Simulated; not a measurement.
Molecular dynamics of ZnH8Cl2O4

The input (input.yaml):

```yaml
accuracy: low
crystal:
  lattice:
    - [6.229962, 0.0, 0.0]
    - [0.0, 6.229962, 0.0]
    - [0.0, 0.0, 6.229962]
  atoms:
    - { symbol: O, position: [0.64211168, 0.2839053, 0.162715] }
    - { symbol: H, position: [0.747261, 0.28112787, 0.27648677] }
    - { symbol: H, position: [0.62340543, 0.28750855, -0.0071011] }
    - { symbol: O, position: [0.29620621, 0.13061416, 0.48333403] }
    - { symbol: H, position: [0.27359201, 0.00164185, 0.40398046] }
    - { symbol: H, position: [0.3243858, 0.04659793, 0.63880173] }
    - { symbol: O, position: [0.34856259, 0.58798864, 0.26984241] }
    - { symbol: H, position: [0.35435693, 0.72468195, 0.17947061] }
    - { symbol: H, position: [0.22957276, 0.49569216, 0.19454197] }
    - { symbol: O, position: [1.04378641, 0.37795345, 0.07961923] }
    - { symbol: H, position: [1.1381442, 0.41354923, -0.06518861] }
    - { symbol: H, position: [1.02904158, 0.22820656, 0.11224736] }
    - { symbol: Zn, position: [0.43816024, 0.36976596, 0.43265285] }
    - { symbol: Cl, position: [0.2747042, 0.96754677, -0.03877391] }
    - { symbol: Cl, position: [0.63868529, 0.47277365, 0.70633193] }
basis:
  ecutwfc: 420.0
kpoints:
  mp_grid: { grid: [1, 1, 1] }
hamiltonian:
  xc: lda
scf:
  occupations: { method: fermi_dirac, width: 0.05 }
  lower_state_search: "off"
md:
  timestep: 0.5
  n_steps: 400
  ensemble: nvt_langevin
  temperature: 1500.0
  initial_velocities: maxwell_boltzmann
  seed: 379301
  friction: 0.005
```

Launched with:

```bash
$ dft run input.yaml --threads 1 --pin off --max-ram 3072MiB --backend cpu --events-out ev --progress --plain --runs-dir out
```

It goes on from the last frame of an earlier run, with new velocities.

Output, in part (step lines):

```
md step     0: t =     0.00 fs  T =  1400.0 K  F+E_penalty+E_count = -7681.48157903 eV  E_kin = 2.714460 eV  (9 SCF iters)
md step     1: t =     0.50 fs  T =  1450.6 K  F+E_penalty+E_count = -7681.57746668 eV  E_kin = 2.812633 eV  (8 SCF iters)
md step     2: t =     1.00 fs  T =  1559.0 K  F+E_penalty+E_count = -7681.69450119 eV  E_kin = 3.022755 eV  (8 SCF iters)
md step     3: t =     1.50 fs  T =  1633.3 K  F+E_penalty+E_count = -7681.84474482 eV  E_kin = 3.166821 eV  (8 SCF iters)
md step     4: t =     2.00 fs  T =  1772.3 K  F+E_penalty+E_count = -7682.03431745 eV  E_kin = 3.436393 eV  (8 SCF iters)
md step     5: t =     2.50 fs  T =  1761.5 K  F+E_penalty+E_count = -7682.21153210 eV  E_kin = 3.415371 eV  (6 SCF iters)
md step     6: t =     3.00 fs  T =  1819.8 K  F+E_penalty+E_count = -7682.30599325 eV  E_kin = 3.528458 eV  (6 SCF iters)
md step     7: t =     3.50 fs  T =  1857.7 K  F+E_penalty+E_count = -7682.28593751 eV  E_kin = 3.601805 eV  (6 SCF iters)
[... lines left out ...]
md step   399: t =   199.50 fs  T =  2063.9 K  F+E_penalty+E_count = -7681.79544416 eV  E_kin = 4.001742 eV  (7 SCF iters)
md step   400: t =   200.00 fs  T =  1999.8 K  F+E_penalty+E_count = -7681.68928924 eV  E_kin = 3.877402 eV  (9 SCF iters)
```

The steps, from the saved trajectory:

| time (fs) | T (K) | potential energy less start (eV) |
| --- | --- | --- |
| 0.0 | 1400 | 0.000 |
| 6.5 | 1929 | -0.973 |
| 13.0 | 1839 | -0.904 |
| 19.5 | 1558 | -0.372 |
| 26.0 | 1874 | -0.756 |
| 32.5 | 1753 | -0.449 |
| 39.0 | 1736 | -0.261 |
| 45.5 | 1556 | 0.058 |
| 52.0 | 1696 | -0.379 |
| 58.5 | 1847 | -0.906 |
| 65.0 | 1666 | -0.312 |
| 71.5 | 1884 | -0.912 |
| 78.0 | 1781 | -0.498 |
| 84.5 | 1804 | -0.076 |
| 91.0 | 1923 | -0.377 |
| 97.5 | 1661 | 0.205 |
| 104.0 | 1896 | -0.112 |
| 110.5 | 1609 | 0.217 |
| 117.0 | 1643 | 0.003 |
| 123.5 | 1608 | 0.136 |
| 130.0 | 1545 | 0.449 |
| 136.5 | 1985 | -0.785 |
| 143.0 | 1253 | 0.823 |
| 149.5 | 1821 | 0.126 |
| 156.0 | 1663 | 0.154 |
| 162.5 | 1332 | 0.714 |
| 169.0 | 1898 | -0.096 |
| 175.5 | 2627 | -1.360 |
| 182.0 | 2213 | -1.006 |
| 188.5 | 1687 | 0.006 |
| 195.0 | 2090 | -0.631 |

All steps were run. The mean temperature of the second half is 23 % above the set value. A run of 0.2 ps of so small a system gives no equilibrium averages. Limits of this set-up: coarse k mesh, low accuracy level.

Mean squared displacements from the first frame to the last, about the centre of mass: O 2.17 Å², H 4.57 Å², Zn 0.05 Å², Cl 0.72 Å².

Last frame:

```xyz
15
Lattice="6.2300 0.0000 0.0000 0.0000 6.2300 0.0000 0.0000 0.0000 6.2300" Properties=species:S:1:pos:R:3
O 3.339 -0.029 2.061
H 4.223 -0.039 2.531
H 3.362 -0.347 1.052
O 0.652 1.599 3.130
H 0.997 0.721 3.657
H 0.558 2.263 4.014
O 1.886 2.939 0.781
H 1.296 2.557 0.153
H 2.309 3.894 0.564
O 5.387 2.039 0.351
H 6.015 2.248 1.177
H 5.220 3.091 0.239
Zn 2.717 2.001 2.097
Cl 2.522 5.388 -0.872
Cl 4.070 3.048 3.575
```

Run time: 3.9 min on 1 thread of Arm Neoverse V2, on a shared host, peak memory 0.33 GiB.
